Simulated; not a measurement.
Results of a calculation; reference values are marked as such.
K3+, 16 electrons, occupied as [Ne] 3s2 3p4 (the NIST ground configuration).

Code: a radial shooting solver on a logarithmic mesh with Libxc functionals. Model: scalar-relativistic Kohn-Sham, BLYP, spin-polarised, spherical densities, finite nucleus; open shells are filled with parallel spins first; Fermi nuclear charge, rms radius 3.4349 fm.

Energy parts (hartree):
total: -599.31414
kinetic: 603.01767
electron-nucleus: -1402.70677
Hartree: 232.82240
exchange-correlation: -32.44743

Orbitals (lengths in bohr, moments of r in powers of bohr; r(90%) holds 90 % of the orbital's charge):
orbital  occ.  eigenvalue (hartree)  r(90%)      <r>     <r^2>      <r^4>
1s up       1             -131.1244   0.145  0.08105  0.008836  0.0002013
1s down     1             -131.1033   0.145  0.08104  0.008834  0.0002012
2s up       1             -14.54954   0.604   0.3874    0.1780    0.05646
2s down     1             -14.53171   0.604   0.3873    0.1777    0.05620
2p up       3             -11.87459   0.578   0.3499    0.1518    0.04836
2p down     3             -11.84880   0.578   0.3499    0.1517    0.04811
3s up       1              -2.69857    1.78    1.198     1.644      4.262
3s down     1              -2.59225    1.80    1.205     1.669      4.435
3p up       3              -2.05065    1.96    1.288     1.931      6.196
3p down     1              -1.95001    1.99    1.304     1.986      6.645
3d up       0              -1.11381    2.49    1.541     2.875      16.03
3d down     0              -1.03373    2.62    1.603     3.136      19.45
4s up       0              -0.86140    4.21    2.945     9.738      136.2
4s down     0              -0.84227    4.28    2.996     10.08      145.6

The highest occupied level is 3p down at -53.062 eV. Summed over all electrons, <r^2> = 12.38 bohr^2, which gives a Langevin (diamagnetic) susceptibility term of -9.8 x 10^-6 cm^3/mol. The spin density at the nucleus is -0.1153 e/bohr^3 (1s -0.4676, 2s 0.1869, 3s 0.1654).

Cost: the calculation behind this needed 0.23 s on one thread (processor not recorded).
